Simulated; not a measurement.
Reactions of CH7Al2B (`[BH2][AlH][AlH][CH3]`).

Gas-phase electronic energies from the program, PBE0-D4/def2-TZVP geometries. CBS: MP2 limit from def2 TZ/QZ plus the TZ coupled-cluster correction, frozen cores. This one scheme is used for every species, atoms too. Functionals use def2-TZVPP. No spin–orbit coupling; open shells (•) take unrestricted orbitals. Spin–orbit coupling would lower the free atoms: a little for Al, B, C. One conformer a species, not always the lowest.

| reaction | PBE-D4 (kJ/mol) | ωB97M-V (kJ/mol) | PBE0-D4 (kJ/mol) | CCSD(T)/CBS(def2) (kJ/mol) |
| --- | --- | --- | --- | --- |
| `[BH2][AlH][AlH][CH3]` + `C[SiH2]O` → `[BH2][AlH][O][SiH2]C` + `[CH3][AlH2]` | -126 | -166 | -136 | -157 |
| `[BH2][AlH][AlH][CH3]` + `FCS` → `[CH3][AlH][S]CF` + `[BH2][AlH2]` | -94 | -120 | -100 | -111 |
| `[BH2][AlH][AlH][CH3]` → 2 Al• + B• + C• + 7 H• | 3284 | 3279 | 3271 | 3275 |
| `[BH2][AlH][AlH][CH3]` + `CBN` → `CB[NH][AlH][CH3]` + `[BH2][AlH2]` | -50 | -84 | -57 | -75 |
| `[BH2][AlH][AlH][CH3]` + `CO[SiH2]SC` → `[BH2][AlH][S]C` + `CO[SiH2][AlH][CH3]` | -22 | -31 | -24 | -28 |
| `[BH2][AlH][AlH][CH3]` + CH₃OH → `[BH2][AlH][O]C` + `[CH3][AlH2]` | -103 | -139 | -109 | -127 |
| `[BH2][AlH][AlH][CH3]` + H–F → `[CH3][AlH][AlH][F]` + BH₃ | -186 | -215 | -193 | -209 |
| `[BH2][AlH][AlH][CH3]` + `[NH2][AlH2]` → `[CH3][AlH][NH][AlH2]` + `[BH2][AlH2]` | -72 | -104 | -78 | -94 |
| `[BH2][AlH][AlH][CH3]` + CH₃SH → `[CH3][AlH][S]C` + `[BH2][AlH2]` | -93 | -118 | -98 | -110 |
| `[BH2][AlH][AlH][CH3]` + CH₃SH → `[BH2][AlH][S]C` + `[CH3][AlH2]` | -91 | -116 | -96 | -108 |

Largest T1 diagnostic: 0.018, for Al•.

Wall times of runs on species here (2 to 14 atoms): PBE-D4/def2-TZVPP single point (21 runs), 0.2 to 10 s each on 2 to 4 threads, plus one NVIDIA H100 GPU for one of the runs; PBE0-D4/def2-TZVP vibrational analysis (18 runs), 1.2 s to 4.1 min each on 2 to 4 threads, plus one NVIDIA H100 GPU for one of the runs. They ran on various AMD EPYC, Arm Neoverse and Intel Xeon processors (where recorded). Some hosts and some GPUs were shared, and the program was a development build.
